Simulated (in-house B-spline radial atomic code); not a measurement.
How numerical settings move a run on Cm³⁺, [Rn] 5f7. Computed with an all-electron radial atomic-structure program (B-spline basis): Dirac-Kohn-Sham BLYP, spherical fractional occupations, Fermi nucleus of rms radius 5.81532 fm.

Command:
```bash
python run_scf.py task.json out
```
Settings of the sound reference run:
```
Z                96
electrons        93
configuration    [Rn] 5f7
hamiltonian      dirac
method           b88,lyp
spin_polarised   False
nucleus          fermi
rms_radius       5.815319
mass_number      247
atomic_mass      247.0704
speed_of_light   137.036
knot_spacing     0.22
spline_order     8
gauss_points     12
box_radius       16.22
max_iterations   70
damping          0.5
damped_steps     3
diis_vectors     10
tolerance        1e-08
start            Thomas-Fermi
```

Run time, properties included: 2.5 s on 1 thread of Arm Neoverse N1, on a shared host.

It converges in 10 iterations to -31339.294219 hartree, with 5f7/2 at -29.6291 eV. The other runs change the listed settings, some to values that make no sense; their results aren't properties of the atom or ion. Radii are in bohr (the nuclear one in fm), a minus after a letter asks for a j subshell, and «unchanged» means within 1e-8 hartree. The run stops when the residual is below 10 × tolerance × max(1, Z/10), or a noise floor if that is larger, and the energy moves by less than 1e-8 × √|E| hartree; so very loose and very tight tolerances often act alike.

| changed settings | outcome |
| --- | --- |
| box_radius = 3.24 | converged in 10 iterations, energy +4.03e-01 hartree from the reference, 5f7/2 level +4.4e+00 eV (the program warns: 5f7/2 reaches the box edge; 5d3/2 reaches the box edge) |
| first_knot = 0.00104, max_iterations = 8, damped_steps = 8, tolerance = 1e-10 | not converged after 8 iterations, last residual 9.7e-04, last energy +1.59e+00 hartree from the reference |
| knot_spacing = 0.75 | converged in 10 iterations, energy +2.91e+01 hartree from the reference, 5f7/2 level -1.1e+00 eV (the program warns: 4s1/2 reaches the box edge; 4p1/2 reaches the box edge) |
| knot_spacing = 0.55 | converged in 10 iterations, energy +5.09e+00 hartree from the reference, 5f7/2 level -2.2e-01 eV |
| knot_spacing = 0.1 | converged in 10 iterations, energy -4.77e-06 hartree from the reference, 5f7/2 level -6.9e-07 eV |
| spline_order = 4, max_iterations = 8, damping = 0.8, diis_vectors = 1 | not converged after 8 iterations, last residual 8.9e-01, last energy +2.29e+01 hartree from the reference |
| knot_spacing = 1 | converged in 9 iterations, energy +5.59e+02 hartree from the reference, 5f7/2 level -3.2e+01 eV (the program warns: 5f7/2 reaches the box edge; 2s1/2 reaches the box edge) |
| knot_spacing = 2, gauss_points = 5, max_iterations = 50, damping = 0.2, diis_vectors = 4 | converged in 8 iterations, energy +7.21e+03 hartree from the reference, 5f7/2 level -2.0e+02 eV (the program warns: 5f7/2 reaches the box edge; 1s1/2 reaches the box edge) |
| box_radius = 0.97 | converged in 8 iterations, energy +4.17e+02 hartree from the reference, 5f7/2 level +5.4e+02 eV (the program warns: 5f7/2 has a positive eigenvalue: unbound, held by the box; 5s1/2 has a positive eigenvalue: unbound, held by the box) |
| box_radius = 2.43 | converged in 9 iterations, energy +3.49e+00 hartree from the reference, 5f7/2 level +2.0e+01 eV (the program warns: 5f7/2 reaches the box edge; 5s1/2 reaches the box edge) |
| box_radius = 0.65 | converged in 8 iterations, energy +1.97e+03 hartree from the reference, 5f7/2 level +1.8e+03 eV (the program warns: 5f7/2 has a positive eigenvalue: unbound, held by the box; 4d3/2 has a positive eigenvalue: unbound, held by the box) |
| box_radius = 8.11 | converged in 10 iterations, energy +1.01e-06 hartree from the reference, 5f7/2 level +9.4e-05 eV (the program warns: 5f7/2 reaches the box edge; 5f5/2 reaches the box edge) |
| electrons = 94, configuration = [Rn] 5f7 7s-1, max_iterations = 100 | stopped with error: j subshells need the Dirac Hamiltonian and l > 0 |
| start = bare nucleus | converged in 12 iterations, energy unchanged, 5f7/2 level -8.8e-05 eV |
| knot_spacing = 2 | converged in 9 iterations, energy +7.20e+03 hartree from the reference, 5f7/2 level -2.0e+02 eV (the program warns: 5f7/2 reaches the box edge; 1s1/2 reaches the box edge) |
| method = hf, speed_of_light = 48.01741 | stopped with error: Z/c is past the critical charge |
| electrons = 94, configuration = [Rn] 5f7 7p-1, max_iterations = 100 | converged in 10 iterations to -31339.8722 hartree, a different physical problem (warning: 7p1/2 reaches the box edge) |

(1) What happens with box_radius = 4.87?

(2) What happens with box_radius = 1.62?

(3) What happens with first_knot = 0.00312, max_iterations = 5, tolerance = 1e-05, start = bare nucleus?

(4) What happens with knot_spacing = 0.3?

## Answers

(1) Converged in 10 iterations, energy +5.33e-03 hartree from the reference, 5f7/2 level +1.6e-01 eV (the program warns: 5f7/2 reaches the box edge; 6s1/2 reaches the box edge).

(2) Converged in 9 iterations, energy +3.77e+01 hartree from the reference, 5f7/2 level +9.7e+01 eV (the program warns: 5f7/2 has a positive eigenvalue: unbound, held by the box; 6s1/2 has a positive eigenvalue: unbound, held by the box).

(3) Not converged after 5 iterations, last residual 7.0e-01, last energy +3.64e+01 hartree from the reference.

(4) Converged in 10 iterations, energy +3.38e-04 hartree from the reference, 5f7/2 level -4.1e-05 eV.
